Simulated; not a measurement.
The numbers below are computed, except where a source is named.
Species: Fr XLII. Configuration: [Kr] 4d10 (the NIST ground configuration).

Code: a radial shooting solver on a logarithmic mesh with Libxc functionals. Model: scalar-relativistic Kohn-Sham, LDA (Slater exchange, Perdew-Wang correlation), spin-polarised, spherical densities, finite nucleus; Fermi nuclear charge, rms radius 5.6951 fm.

Energy parts (hartree):
total: -23218.4780
kinetic: 26850.6559
electron-nucleus: -55216.4443
Hartree: 5489.3410
exchange-correlation: -342.0306

Orbitals (lengths in bohr, moments of r in powers of bohr; <r^-3> diverges for s and p1/2):
orbital  occ.  eigenvalue (hartree)      <r>  <r^-3>
1s          2             -3785.094  0.01481       -
2s          2             -745.7773  0.06227       -
2p          6             -640.9924  0.05721   37540
3s          2             -232.4647   0.1597       -
3p          6             -202.8209   0.1623    9046
3d         10             -175.0919   0.1471    1052
4s          2             -98.80556   0.3294       -
4p          6             -88.24801   0.3453    2786
4d         10             -77.41065   0.3464   313.6

The highest occupied level is 4d at -2106.5 eV. Summed over all electrons, <r^2> = 2.955 bohr^2, which gives a Langevin (diamagnetic) susceptibility term of -2.34 x 10^-6 cm^3/mol. For comparison, the ionisation energy in NIST's Atomic Spectra Database is 2119 eV (theoretical). In exact Kohn-Sham theory the highest level is minus the ionisation energy, but local and semilocal functionals leave it too shallow, through self-interaction and a potential that decays too fast; potentials with the right tail come closer. The electron density at the nucleus is 4.437e+06 e/bohr^3 (large components only). The density falls to 0.001 e/bohr^3 at r = 0.98 bohr.

Beside tabulated values, note that scalar-relativistic runs lack spin-orbit coupling.

Cost: the run behind this took 0.18 s of wall time on one thread (processor not recorded).
